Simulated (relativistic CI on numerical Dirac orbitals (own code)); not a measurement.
## Slater and spin-orbit integrals, Rg⁸³⁺

Method of calculation: Dirac-Coulomb-Breit CI, separate exchange-only KLI orbitals for each configuration, model QED, unscaled Slater integrals (own radial code, finite nucleus).

Slater integrals F^k, G^k are unscaled and averaged over j, outside the closed core [Ne] 3s2; ζ comes from projecting the Hamiltonian with its Breit term on Σ l·s of the shell.

- 3p6.3d9.4s: ζ(3d) = 1.4669e+06, G^2(3d,4s) = 122250 cm⁻¹; <r>(3d) = 0.1052, <r^2>(3d) = 0.01286, <r>(4s) = 0.2102, <r^2>(4s) = 0.05011 (bohr units).
- 3p6.3d9.4p: ζ(3d) = 1.4674e+06, F^2(3d,4p) = 340770, G^1(3d,4p) = 110150, G^3(3d,4p) = 112210, ζ(4p) = 5.0722e+06 cm⁻¹; <r>(3d) = 0.1052, <r^2>(3d) = 0.01286, <r>(4p) = 0.2239, <r^2>(4p) = 0.05738 (bohr units).
- 3p6.3d9.4d: ζ(3d) = 1.4672e+06, F^2(3d,4d) = 356310, F^4(3d,4d) = 184670, G^0(3d,4d) = 109700, G^2(3d,4d) = 143500, G^4(3d,4d) = 114450, ζ(4d) = 552930 cm⁻¹; <r>(3d) = 0.1052, <r^2>(3d) = 0.01286, <r>(4d) = 0.2238, <r^2>(4d) = 0.05757 (bohr units).

Averages of the first 10 configurations, taken without configuration mixing, which lowers the lowest level and can move excited configurations by several eV; other configurations of the list can lie among them:

```tsv
Configuration	Parity	States	Average energy above the lowest level (eV)
3p6.3d10	even	1	0.9
3p6.3d9.4s	even	20	4074.0
3p6.3d9.4p	odd	60	4904.3
3p6.3d9.4d	even	100	5596.7
3p5.3d10.4s	odd	12	5889.7
3p6.3d9.4f	odd	140	5972.4
3p6.3d8.4s2	even	45	8204.0
3p5.3d10.4p	even	36	6720.5
3p6.3d8.4s.4p	odd	540	9024.5
3p6.3d8.4s.4d	even	900	9722.7
```

Cost: the run behind this took 0.75 s of wall time on one thread (processor not recorded).
